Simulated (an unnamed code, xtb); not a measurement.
PBE against B3LYP (VWN5) for C5H11O3Si, multiplicity 2. Each level is taken at its own relaxed geometries (xtb for GFN2-xTB; the unnamed code for the rest; where no basis is named, def2-SVP; DFT functionals carry a dispersion term only where D3 is named).

The B3LYP (VWN5) structure is a low-lying conformer that passes the checks made (modes over 15 cm⁻¹, clear bonding, no singlet with degenerate open orbitals and, where defined, T1 under 0.022 for singlets or 0.03 for open shells and <S²> within 0.1 of the pure value). Its geometry at B3LYP (VWN5):

```xyz
20

C     -2.7332    -0.7011    -0.8575
O     -1.5576    -0.0720    -1.1107
Si    -0.1298    -0.1284    -0.2424
C      0.9596    -1.5433    -0.7377
C      2.1872    -1.3940    -1.2569
O     -0.6239    -0.2429     1.3379
C      0.1836    -0.4237     2.4802
O      0.6965     1.2595    -0.5767
C      0.1767     2.5735    -0.6073
H     -3.5156    -0.5408    -1.6034
H     -2.9701    -0.9634     0.1785
H      0.5705    -2.5618    -0.6001
H      2.6201    -0.4008    -1.4183
H      2.8067    -2.2516    -1.5454
H      0.7557     0.4905     2.7226
H     -0.4655    -0.6597     3.3387
H      0.9043    -1.2531     2.3548
H     -0.1559     2.9038     0.3936
H      0.9700     3.2564    -0.9501
H     -0.6794     2.6531    -1.2997
```
Charge 0, spin multiplicity 2.

| quantity | GFN2-xTB | PBE | B3LYP (VWN5) | PBE − B3LYP (VWN5) |
|---|---|---|---|---|
| mean C–C bond (Å) | 1.324 | 1.349 | 1.341 | +0.008 |
| mean C–H bond (Å) | 1.085 | 1.108 | 1.100 | +0.008 |
| mean C–Si bond (Å) | 1.883 | 1.858 | 1.853 | +0.005 |
| mean O–C bond (Å) | 1.382 | 1.398 | 1.394 | +0.004 |
| mean O–Si bond (Å) | 1.630 | 1.673 | 1.660 | +0.013 |
| highest mode (cm⁻¹) | 3152 | 3194 | 3256 | -62 |
| harmonic zero-point energy (kcal/mol) | 95.08 | 95.25 | 97.85 | -2.60 |

The three structures come from different starting conformations and have the same bonds but are not the same conformer: the radical CH2 carbon is anti to the vinyl group across its O–Si bond with PBE and GFN2-xTB, and roughly perpendicular to it in the B3LYP (VWN5) geometry above. The differences in the table include this change of conformer. The ab initio and DFT runs are unrestricted. B3LYP (VWN5) started from a stationary point reached with GFN2-xTB; PBE started from a stationary point reached with GFN2-xTB. Only some starts were tried; other isomers or loose complexes may lie lower. Modes are matched by rank, not by symmetry. 

B3LYP (VWN5) is itself an approximate functional, so these are differences between two approximations. Differences are taken before rounding.
Open shells must agree within 0.045 Å and 12 % in the top mode, to screen out the grossest mismatches of electronic state.
GFN2-xTB: This xTB method has no spin polarisation; the multiplicity only sets the occupations.
Bonds are judged by distance (1.2 times the sum of covalent radii, 1.32 for bridging hydrogen, 1.5 where pieces are held stiffly; atoms across a flat four-ring of two O, N, S or halogen bridges, and doubly bridged s-block atoms, are not joined).
